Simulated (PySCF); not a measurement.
Compound: BeMe(CCH), C₃H₄Be.
Geometry (PBE0-D3(BJ)/def2-SVP, Å), atoms numbered from 1 in this order:
```
atom  x, y, z in Å
Be1    0.0017    0.0018    0.0635
C2    -0.0060   -0.0180    1.7345
H3    -0.8468    0.5616    2.1559
H4     0.9172    0.4092    2.1649
H5    -0.0967   -1.0420    2.1389
C6     0.0052    0.0159   -1.5788
C7     0.0108    0.0303   -2.8012
H8     0.0147    0.0412   -3.8776
```

The closed-shell ground state was solved at several levels (PySCF, density fitting, gas phase, non-relativistic).

```json
{"level": "PBE0/pcSseg-1", "basis functions": "83", "HOMO (eV)": "-8.18", "LUMO (eV)": "-0.74", "gap (eV)": "7.44", "dipole (D)": "0.32"}
{"level": "wB97X-D/pcSseg-1", "basis functions": "83", "HOMO (eV)": "-10.07", "LUMO (eV)": "1.06", "gap (eV)": "11.13", "dipole (D)": "0.30"}
{"level": "B3LYP/pcJ-1", "basis functions": "132", "HOMO (eV)": "-7.87", "LUMO (eV)": "-0.61", "gap (eV)": "7.26", "dipole (D)": "0.30"}
```

What might CAM-B3LYP/def2-SVPD (104 basis functions) give for the same quantities?

HOMO -9.54 eV, LUMO 0.20 eV, gap 9.74 eV, dipole 0.31 D.

Over all these levels, which gives the widest orbital gap and which the narrowest?

wB97X-D/pcSseg-1 (range-separated hybrid) has the widest, 11.13 eV, and B3LYP/pcJ-1 (global hybrid, 20 % exact exchange) the narrowest, 7.26 eV. Functional and basis both differ between the two, so the spread mixes both effects.

How far do the dipole and the HOMO energy spread over the levels?

The dipole runs from 0.30 to 0.32 D (mean 0.31 D) and the HOMO from -10.07 to -7.87 eV.

Wall times with 8 atoms in the input: wB97X-D/pcSseg-1 NMR shielding, 3.2 s; PBE0/pcSseg-1 NMR shielding, 3.6 s; B3LYP/pcJ-1 indirect spin-spin coupling, 8.2 s; TDDFT CAM-B3LYP/def2-SVPD, 18 s. They ran on one thread (processor not recorded). This isn't a like-for-like benchmark.
